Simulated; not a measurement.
Input (CCSD(T)/def2-QZVPPD):
A basis named .json is the Basis Set Exchange file of that set.

Input:
```yaml
crystal:
  periodic: [false, false, false]
  atoms:
    - {symbol: Ca, position_ang: [-0.00000000, -0.00000000, -1.03020627]}
    - {symbol: S, position_ang: [0.00000000, 0.00000000, 1.28775783]}
basis:
  gaussian:
    orbitals: def2-QZVPPD.json
total_charge: 1
magnetization: {spin_polarized: true, initial_magnetization: 1}
correlation: {method: ccsd_t, electrons: outside_noble_gas}
```

Output:

```
Functional definition: HF
integrals: 0.57 GiB planned
924 factors; integrals over basis functions are off by at most 1.1e-3 eV
mean field: 0.47 GiB planned
mean field evaluation 1: about -29225.4007 eV, gradient 2.3e1 eV
mean field evaluation 2: about -29225.4078 eV, gradient 2.3e1 eV
mean field evaluation 4: about -29228.5357 eV, gradient 1.4e0 eV
mean field evaluation 8: about -29228.5641 eV, gradient 1.6e-3 eV
mean field evaluation 16: about -29228.5501 eV, gradient 1.4e-1 eV
mean field evaluation 32: about -29228.1010 eV, gradient 2.4e-6 eV
mean field evaluation 64: about -29225.5845 eV, gradient 7.9e-1 eV
mean field evaluation 96: about -29228.1010 eV, gradient 1.1e-2 eV
mean field evaluation 128: about -29226.0421 eV, gradient 2.2e-1 eV
mean field evaluation 160: about -29225.2403 eV, gradient 7.3e-2 eV
mean field evaluation 192: about -29225.6003 eV, gradient 7.9e-3 eV
mean field evaluation 224: about -29223.0492 eV, gradient 6.5e0 eV
mean field evaluation 256: about -29226.0419 eV, gradient 3.8e-1 eV
mean field evaluation 288: about -29225.6002 eV, gradient 1.8e-2 eV
mean field evaluation 320: about -29225.2408 eV, gradient 4.2e-4 eV
mean field evaluation 352: about -29223.7978 eV, gradient 1.6e-1 eV
mean field evaluation 384: about -29225.2374 eV, gradient 6.9e0 eV
mean field evaluation 416: about -29228.5632 eV, gradient 1.7e-1 eV
mean field evaluation 448: about -29226.0447 eV, gradient 5.4e-2 eV
mean field evaluation 480: about -29225.2408 eV, gradient 4.4e-3 eV
mean field -29228.56413267 eV, -1074.1299200432 hartree, gradient 6.8e-6 eV, S^2 0.762230; 11 other end points of the search recorded, 0 dependent functions left out
determinant -29228.56413267 eV, -1074.1299200432 hartree, with singles and doubles -29233.76866215 eV, -1074.3211829738 hartree
determinant -29228.10102794 eV, -1074.1129012585 hartree, with singles and doubles -29233.37654150 eV, -1074.3067728059 hartree
determinant -29226.04494957 eV, -1074.0373417720 hartree, with singles and doubles -29230.30463228 eV, -1074.1938822242 hartree
determinant -29225.60027582 eV, -1074.0210003129 hartree, with singles and doubles -29229.88960715 eV, -1074.1786303321 hartree
determinant -29225.24079908 eV, -1074.0077897864 hartree, with singles and doubles -29229.54553429 eV, -1074.1659858877 hartree
determinant -29225.08672176 eV, -1074.0021275494 hartree, with singles and doubles -29229.45765304 eV, -1074.1627563114 hartree
determinant -29228.56413267 eV, -1074.1299200432 hartree, with singles and doubles -29233.68993219 eV, -1074.3182897014 hartree
determinant -29228.10102794 eV, -1074.1129012585 hartree, with singles and doubles -29233.29649634 eV, -1074.3038312004 hartree
14 core orbitals not correlated
reference -29228.56413267 eV, -1074.1299200432 hartree; 4, 3 occupied and 131, 132 virtual orbitals, 924 factors
second order -4.59419337 eV of doubles, -0.00000000 eV of singles
coupled cluster: 1.15 GiB planned
cycle   1  -5.12579879 eV  change    7.4e-7 eV  update   1.7e-6
perturbative correction -0.24399759 eV, -0.0089667462 hartree
Total energy: -29233.93392905 eV, -1074.3272564205 hartree
```

This state (charge 1, doublet) is run at the relaxed geometry of the species with charge 0 and multiplicity 1.
